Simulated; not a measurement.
Program: an electronic-structure code. Geometries: PBE0-D4/def2-TZVP. ΔE: electronic, gas phase. CBS: MP2 limit from def2 TZ/QZ plus the TZ coupled-cluster correction, frozen cores. This one scheme is used for every species. DFT in def2-TZVPP. Triplets are unrestricted, without spin–orbit coupling. For Ge outer-core shells are correlated without core-valence functions, which leaves a few kJ/mol of doubt a bond. Scalar relativity is left out up to krypton. One conformer a species, not always the lowest.

Consider the formal loss of a carbene: `F[CH2][GeH]1[CH2][O]1` → `[F][GeH]1[CH2][O]1` + `[CH2]` (triplet).

| level | ΔE (kJ/mol) | difference from CCSD(T)/CBS |
| --- | --- | --- |
| PBE-D4 | 319.8 | 15.1 |
| BLYP-D4 | 304.7 | 0.0 |
| r2SCAN-D4 | 282.5 | -22.2 |
| PBE0-D4 | 307.5 | 2.8 |
| r2SCAN0-D4 | 277.2 | -27.5 |
| CAM-B3LYP-D4 | 303.2 | -1.5 |
| ωB97X-V | 315.9 | 11.2 |
| PBE-QIDH | 298.1 | -6.6 |
| PBE | 314.3 | 9.6 |
| revPBE | 290.2 | -14.5 |
| PBE0 | 302.7 | -2.0 |
| BHLYP | 278.6 | -26.1 |
| HF/def2-TZVPP | 152.2 | -152.5 |
| MP2/def2-TZVPP | 298.2 | -6.5 |
| HF/def2-QZVPP | 149.6 | -155.1 |
| MP2/CBS(def2) | 309.6 | 4.9 |
| CCSD(T)/CBS | 304.7 | 0 |

Largest T1 diagnostic among the species: 0.014.

From r2SCAN to r2SCAN0 (25 % exact exchange), in def2-TZVPP and without D4, ΔE moves by −5.5 kJ/mol. Leaving LDA and LC-ωPBE aside and taking each functional with its dispersion term where it has one, the values spread over 42.6 kJ/mol, from r2SCAN0-D4 to PBE-D4. LDA lies +72.5 kJ/mol from PBE without D4.

CCSD(T)/CBS has its own doubt, a few kJ/mol and more with outer-core shells, so smaller differences from it don't rank the levels.

Wall-clock times of runs on species here (3 to 10 atoms): BLYP-D4/def2-TZVPP single point (3 runs), 0.45 to 2 s each; CAM-B3LYP-D4/def2-TZVPP single point (3 runs), 0.51 to 3.3 s each; wB97X-V/def2-TZVPP single point (3 runs), 0.96 to 8 s each; PBE0-D4/def2-TZVP vibrational analysis (3 runs), 1.9 s to 2.2 min each. They ran on 2 to 4 threads of various AMD EPYC and Arm Neoverse processors. The hosts were shared with other jobs. The program was a development build.
